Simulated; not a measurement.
The numbers below are computed, except where a source is named.
Coulomb parameter of the 5f shell of the plutonium ion Pu2+ in the model configuration [Rn] 5f5 7s1, as a second difference U = [E(n + 1) + E(n - 1) - 2 E(n)] / (1)^2 with all orbitals relaxed. "Bare": the charge of the atom changes with n. "Screened": the 7s shell takes up the change at fixed total charge, which measures U(5f,5f) + U(7s,7s) - 2 U(5f,7s). Code: a radial shooting solver on a logarithmic mesh with Libxc functionals. Model: scalar-relativistic Kohn-Sham, r2SCAN, spin-unpolarised, spherical densities, finite nucleus; meta-GGA in the generalised Kohn-Sham scheme; Fermi nuclear charge, rms radius 5.8948 fm.

case,configuration,E - E(n) (eV)
start,[Rn] 5f5 7s1,0.000
bare +1,[Rn] 5f6 7s1,-13.817
bare -1,[Rn] 5f4 7s1,26.886
screened +1,[Rn] 5f6,-2.607
screened -1,[Rn] 5f4 7s2,5.965

U(bare) = 13.069 eV, U(screened by 7s) = 3.358 eV, against the Slater integral F0(5f,5f) = 19.051 eV with frozen orbitals.

Cost: 5 timed runs behind this needed 0.13 to 0.14 s of wall time each (median 0.13 s), on one thread (processor not recorded).
